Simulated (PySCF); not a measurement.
**From a computed spectrum to the compound**

A species of 5 atoms with charge 1 has these harmonic modes (PBE0, small Gaussian bases with core potentials, PySCF 2.14.0):

```csv
cm⁻¹,km/mol,symmetry
62,6.3,a1
147,0.0,a2
150,1.4,b2
150,9.9,b1
202,6.3,a1
482,179.7,b2
486,39.3,a1
2057,1197.9,b2
2088,334.1,a1
```

Which species is it, and in which structure?

[Ho(NC)2]+ (singlet in the valence; each metal's 4f electrons, 10 of them, lie in its core potential, out of spins and levels):
```xyz
5

Ho    0.0000    0.0000   -0.3576
N     1.7302    0.0000    0.8129
C     2.7049    0.0000    1.5091
N    -1.7302    0.0000    0.8129
C    -2.7049    0.0000    1.5091
```
Ideal gas at 298.15 K and 1 bar: S = 365.3 J/(mol K), Cp = 83.9 J/(mol K), H − H(0 K) = 19.8 kJ/mol (rigid rotor, harmonic modes, spin degeneracy alone, that of the 4f electrons in the core included). An lcecp potential fixes the number of 4f electrons, so in runs with it no electron can move into or out of that shell.
 The answer isn't unique; the calculation gave this one.

Time and hardware: the PySCF run behind this (5 atoms in its input) needed 24 s (wall time) on 2 threads of Arm Neoverse V2. The host was shared with other jobs, which can slow a run.
